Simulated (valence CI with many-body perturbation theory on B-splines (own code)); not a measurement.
## Basis-set convergence for Mt¹⁰²⁺

Calculated by valence CI with perturbative core correlation (CI+MBPT): five valence electrons over a frozen Dirac-Fock core [He], radial functions for each j: 9 s, 9 p, 8 d, 6 f, 3 g, 1 h, with the one-electron correlation potential Σ1, the two-electron term Σ2, the three-electron term Σ3, Breit, model QED; selected CI, second order for the rest, scaled by the run's own slope (own B-spline code, finite nucleus).

No measured spectrum was set against this ion. As an estimate, large intervals hold to a few tenths of a per cent, small ones and those within an open d or f shell to about a per cent. Among the levels kept, up to 2400 cm⁻¹ of a level comes from second order outside the variational space, and about a tenth of that is noise between levels of different J, which matters for small intervals.

The reference run has the lowest level (2s^2 2p1/2^2 2p3/2) J=3/2 and an ionisation energy of 38298.7 eV. Its largest variational space holds 20000 state functions.

Levels are named by their leading jj configuration (3d3/2^4 stands for four electrons in 3d with j = 3/2), which in mixed levels can hold well under half, so a name can repeat and another be missing. Letters in brackets count levels of one name in rising energy.

Changed runs:
A. basis 6 s, 6 p, 5 d, 3 f, 1 g
B. basis 5 s, 5 p, 4 d, 2 f

Excitation energies of the reference run in × 10³ cm⁻¹, and shifts in cm⁻¹:

```
                       Level  Reference       A       B
  (2s^2 2p1/2 2p3/2^2) J=3/2      77058   +1439   +1297
  (2s^2 2p1/2 2p3/2^2) J=5/2      77163   +1827   +2040
  (2s^2 2p1/2 2p3/2^2) J=1/2      78043   +1375   +1438
  (2s 2p1/2^2 2p3/2^2) J=5/2      82091   +1099    +195
  (2s 2p1/2^2 2p3/2^2) J=1/2      83652    +711    -264
  (2s 2p1/2^2 2p3/2^2) J=3/2      83678   +1085    +438
     (2s^2 2p1/2^2 3s) J=1/2     146836     -28     -36
  (2s^2 2p1/2^2 3p1/2) J=1/2     148369     -97    -443
        (2s^2 2p3/2^3) J=3/2     155599   +2300   +2178
(2s 2p1/2 2p3/2^3) J=3/2 [a]     159775   +1690    +646
    (2s 2p1/2 2p3/2^3) J=5/2     160074   +2613   +1926
(2s 2p1/2 2p3/2^3) J=3/2 [b]     161231   +2341   +1801
      Ionisation energy (eV)    38298.7  +0.044  -0.022
```

Timing: 3 timed runs behind this took 10 to 22 s of wall time each, on one thread of Arm Neoverse V1. The hosts were shared with other jobs, which can slow a run.
